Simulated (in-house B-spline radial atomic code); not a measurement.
Ac⁺. Computed with a B-spline radial atomic code. Model: all-electron spherical atom, spin shells full or empty, radial basis limit, no spin-orbit coupling, Breit or QED, empty-state partial waves extrapolated as (l+1/2)^-4, RPA, G0W0 and static COHSEX of the highest shell as one setting changes (uncorrelated shells keep exact exchange).

Without the two-electron picture change, core correlation of heavy ions comes too large.

Given: element Ac; charge 1; filled core Rn; hamiltonian one-electron scalar X2C; mean-field start LDA VWN5; highest l of empty states 9; nuclear rms radius 5.6697 fm; highest mean-field shell 7s.

Shell: 7s 1 1 (electrons up and down).

```tsv
lowest nl shells left uncorrelated	RPA correlation energy (hartree)	G0W0 level (eV)	G0W0 minus most complete (meV)	COHSEX level (eV)	removal by RPA minus most complete (meV)
0	-7.9558	-12.013	0	-14.118	0
1	-7.6816	-12.013	0	-14.118	0
2	?	?	?	?	?
3	-6.8168	-12.013	0.1	-14.118	0.1
4	-6.6129	-12.014	-0.9	-14.121	0.9
5	-5.9776	-12.014	-0.6	-14.121	0.3
6	-4.91	-12.012	1.6	-14.116	-0.7
7	-4.7221	-12.016	-2.7	-14.127	2.8
8	-4.1531	-12.016	-2.6	-14.128	0.8
9	-3.1684	-12.01	3.6	-14.118	-2.4
10	-1.7477	-11.987	25.9	-14.079	-11.7
11	-1.6139	-11.992	21	-14.091	-6.8
12	?	?	?	?	?
13	-0.437	-11.872	141.6	-13.91	-77.4
14	-0.33817	-11.858	155.4	-13.899	-90.7
15	-0.06879	-11.44	573.1	-13.346	-542.8
```

(1) What follows for lowest nl shells left uncorrelated = 2?

(2) What follows for lowest nl shells left uncorrelated = 12?

Results:

(1) RPA correlation energy -7.4588 hartree; G0W0 level -12.013 eV; G0W0 minus most complete -0.2 meV; COHSEX level -14.119 eV; removal by RPA minus most complete 0.2 meV.

(2) RPA correlation energy -1.1992 hartree; G0W0 level -11.98 eV; G0W0 minus most complete 33.5 meV; COHSEX level -14.071 eV; removal by RPA minus most complete -14.8 meV.

Run times: 16 timed runs behind this needed 2.7 to 22 s of wall time each (median 11 s), on one thread of Arm Neoverse V1. The hosts were shared with other jobs.
